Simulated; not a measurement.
The gradient vanishes at this geometry of Br2Zn, reached from a start meant as ZnBr2.

```xyz
3

Zn     0.2106    -1.9404     1.5290
Br    -0.2115     1.9498    -1.5364
Br     0.0009    -0.0094     0.0074
```
Charge 0, spin multiplicity 1.

Problem. Is this stationary point a minimum or a saddle point for PBE/def2-TZVP, restricted? Give the evidence from the Hessian.

Solution. Minimum. Harmonic wavenumbers (cm⁻¹): 65, 65, 154, 197. Another start of this set ends 63.1 kcal/mol lower at this level (the intended structure, SMILES [Br][Zn][Br]; D∞h).
